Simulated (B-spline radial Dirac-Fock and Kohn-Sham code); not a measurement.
## Ionisation of each subshell: Po⁵⁸⁺

System: the Po⁵⁸⁺ ion, [Ar] 3d8; nuclear rms radius 5.5628 fm (A = 209).

The run's input, task.json:

```json
{"items": [{
  "Z": 84,
  "q": 58,
  "cfg": [[1, 0, 2], [2, 0, 2], [2, 1, 6], [3, 0, 2], [3, 1, 6], [3, 2, 8]],
  "A": 209,
  "rrms": 5.5628,
  "do": ["binding"]
}]}
```

Launch: `python xray_run.py task.json out`

These are calculated numbers from a radial finite-basis atomic code; the model is Dirac-Fock (average of configuration) total-energy differences with a finite nucleus, the Breit interaction including its frequency dependence, and self-energy and vacuum-polarisation corrections. Correlation and solid-state effects are left out. Energies are counted from the vacuum level.

All terms are in eV, carry their sign (relaxation lowers the binding energy) and add up to the binding energy; ⟨r⟩ is the mean radius of the orbital in the initial state.

| subshell | −ε (Koopmans) | relaxation | Breit | self-energy | vacuum polarisation | binding energy | ⟨r⟩ (bohr) |
| --- | --- | --- | --- | --- | --- | --- | --- |
| K | 97444.0 | -51.22 | -349.76 | -238.73 | 52.61 | 96856.9 | 0.016 |
| L1 | 20680.9 | -17.26 | -42.50 | -37.23 | 7.78 | 20591.7 | 0.064 |
| L2 | 20011.7 | -21.41 | -69.32 | -1.99 | 0.65 | 19919.7 | 0.053 |
| L3 | 17532.6 | -17.78 | -39.62 | -3.39 | -0.22 | 17471.6 | 0.062 |
| M1 | 7548.2 | -2.56 | -9.57 | -9.32 | 1.91 | 7528.7 | 0.163 |
| M2 | 7258.7 | -3.18 | -15.51 | -0.83 | 0.19 | 7239.4 | 0.154 |
| M3 | 6656.1 | -2.46 | -8.65 | -1.05 | -0.06 | 6643.9 | 0.168 |
| M4,5 | 6151.6 | -3.47 | -5.89 | 0.25 | -0.06 | 6142.4 | 0.150 |

For the deepest level, K (1s), the Breit terms make up -0.361 % of the binding energy, QED -0.192 % and orbital relaxation -0.053 %.

Spin-orbit splittings: 2p 2448.1 eV, 3p 595.5 eV.

Going to the tabulated ground configuration of the next ion removes an electron from M4,5 (3d), computed at 6142.4 eV. NIST lists 6084 ± 6 eV as the ionisation energy of this species (theoretical), -58.44 eV from the computed value. Where a p, d or f shell is open in either ion the computed value averages over both j values and all terms, while the table refers to the lowest levels; that difference holds spin-orbit splitting (largest in heavy or highly charged ions), term energies where several electrons share open shells, and correlation, and it can reach 10 % or more.
